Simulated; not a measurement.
Task: Spin polarisation of the 6p3 shell in Po+. Start: [Hg] 6p(up 1.5, down 1.5); electrons of 6p are moved from spin down to spin up, other shells keep equal spins. All-electron calculation, scalar-relativistic Kohn-Sham, r2SCAN, spin-polarised, spherical densities, finite nucleus; meta-GGA in the generalised Kohn-Sham scheme; Fermi nuclear charge, rms radius of each element as measured or else 0.836 A^(1/3) + 0.57 fm. Program: a radial shooting solver on a logarithmic mesh with Libxc functionals. Estimate the energy gained and the exchange splitting at a moment of 3 Bohr magnetons.

Result: At moment 3 the spin-polarisation energy is -2.331 eV and the 6p exchange splitting 3.371 eV, that is 1.124 eV per Bohr magneton; E = -I m^2/4 would give I = 1.036 eV.

Cost: of two timed runs behind this, the shorter took 0.42 s of wall time and the longer 0.43 s, on one thread (processor not recorded).
